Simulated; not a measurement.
Reactions of `C[O][Mg][Cl]`.

Computed with an electronic-structure code on PBE0-D4/def2-TZVP structures; ΔE is electronic, products minus reactants. CCSD(T)/CBS adds triple-zeta CCSD(T) − MP2 to the extrapolated MP2 energy (def2 sets, frozen cores). This one scheme is used for every species. DFT in def2-TZVPP. Elements past krypton have def2 core potentials. For Br, Ge, In, Mg, Mo outer-core shells are correlated without core-valence functions, which leaves a few kJ/mol of doubt a bond. Scalar relativity is left out up to krypton. One conformer a species, not always the lowest.

```tsv
reaction	CCSD/CBS(def2) (eV)	ωB97X-V (eV)	B2PLYP (eV)	CCSD(T)/CBS(def2) (eV)
`C[O][Mg][Cl]` + `[SiH3]O[CH2][ZnH]` → `[SiH3][O][Mg][Cl]` + `CO[CH2][ZnH]`	-0.57	-0.54	-0.55	-0.58
`C[O][Mg][Cl]` + `CC(O)(O)F` → `COC(C)(O)F` + `[OH][Mg][Cl]`	-0.05	-0.06	-0.02	-0.07
`C[O][Mg][Cl]` + `S[Si]Br` → `[SH][Mg][Cl]` + `CO[Si]Br`	-0.61	-0.68	-0.64	-0.60
`C[O][Mg][Cl]` + `FC([SiH3])S` → `CSC(F)[SiH3]` + `[OH][Mg][Cl]`	-0.57	-0.54	-0.53	-0.59
`C[O][Mg][Cl]` + `C[S][Ge][NH2]` → `C[S][Mg][Cl]` + `C[O][Ge][NH2]`	0.19	0.11	0.15	0.18
`C[O][Mg][Cl]` + H₂S → `C[O][Mg][SH]` + HCl	0.72	0.73	0.71	0.69
`C[O][Mg][Cl]` + `[NH]=[Mo](=[NH])([NH2])[F]` → `C[O][Mg][NH2]` + `[NH]=[Mo](=[NH])([F])[Cl]`	0.87	0.91	0.81	0.84
`C[O][Mg][Cl]` + `Sc1ccccc1` → `C[O][Mg][SH]` + `Clc1ccccc1`	0.84	0.82	0.82	0.83
`C[O][Mg][Cl]` + `CS[SiH](F)Cl` → `[MgH][Cl]` + `CO[Si](F)(Cl)SC`	0.07	-0.04	0.06	0.06
`C[O][Mg][Cl]` + `[F][In]([F])[Cl]` → `[Cl][Mg][Cl]` + `C[O][In]([F])[F]`	0.13	0.10	0.11	0.10
```

Largest T1 diagnostic: 0.022, for `[NH]=[Mo](=[NH])([NH2])[F]`.

Wall-clock times of runs on species here (2 to 13 atoms): PBE0-D4/def2-TZVPP single point (29 runs), 0.2 to 5.5 s each on 2 to 4 threads, plus one NVIDIA H100 GPU for 4 of the runs; PBE0-D4/def2-TZVP vibrational analysis (24 runs), 1.5 s to 2.9 min each on 2 to 4 threads, plus one NVIDIA H100 GPU for 2 of the runs. They ran on various AMD EPYC, Arm Neoverse and Intel Xeon processors (where recorded). Some hosts and some GPUs were shared, so the times are rough. The program was a development build.
